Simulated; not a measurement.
The numbers below are computed, except where a source is named.
All-electron atom: Cm in [Rn] 5f7 6d1 7s2 (the NIST ground configuration). Level of theory: scalar-relativistic Kohn-Sham, LB94 model potential, spin-polarised, spherical densities, finite nucleus; open shells are filled with parallel spins first (spin-orbit coupling, left out, can overturn this in heavy ions); Fermi nuclear charge, rms radius 5.8153 fm (a radial shooting solver on a logarithmic mesh with Libxc functionals).

Unscreened Slater integrals over Kohn-Sham orbitals (cm^-1). They are taken over the spin-up orbitals.

| integral | value |
|---|---|
| F0(6d,6d) | 71718 |
| F2(6d,6d) | 36932 |
| F4(6d,6d) | 24206 |
| F0(6d,7s) | 61268 |
| G2(6d,7s) | 23914 |
| F0(6d,5f) | 90643 |
| F2(6d,5f) | 28089 |
| F4(6d,5f) | 14638 |
| G1(6d,5f) | 15787 |
| G3(6d,5f) | 11751 |
| G5(6d,5f) | 8826.5 |
| F0(6d,6p) | 86426 |
| F2(6d,6p) | 38794 |
| G1(6d,6p) | 40847 |
| G3(6d,6p) | 25477 |
| F0(7s,7s) | 55570 |
| F0(7s,5f) | 70603 |
| G3(7s,5f) | 4120.9 |
| F0(7s,6p) | 68369 |
| G1(7s,6p) | 6920.9 |
| F0(5f,5f) | 166330 |
| F2(5f,5f) | 82197 |
| F4(5f,5f) | 53477 |
| F6(5f,5f) | 39187 |
| F0(5f,6p) | 133700 |
| F2(5f,6p) | 59476 |
| G2(5f,6p) | 39666 |
| G4(5f,6p) | 29178 |
| F0(6p,6p) | 118920 |
| F2(6p,6p) | 64850 |

Derived for the open shells (J is the average intra-shell exchange parameter used in DFT+U). 5f: F4/F2 = 0.651, F6/F2 = 0.477, J = (286 F2 + 195 F4 + 250 F6)/6435 = 6796 cm^-1. 6d: Racah B = F2/49 - 5 F4/441 = 479.3 cm^-1, C = 35 F4/441 = 1921 cm^-1, C/B = 4.01, F4/F2 = 0.655, J = (F2 + F4)/14 = 4367 cm^-1.

Time and hardware: the calculation behind this took 2.6 s of wall time on one thread (processor not recorded).
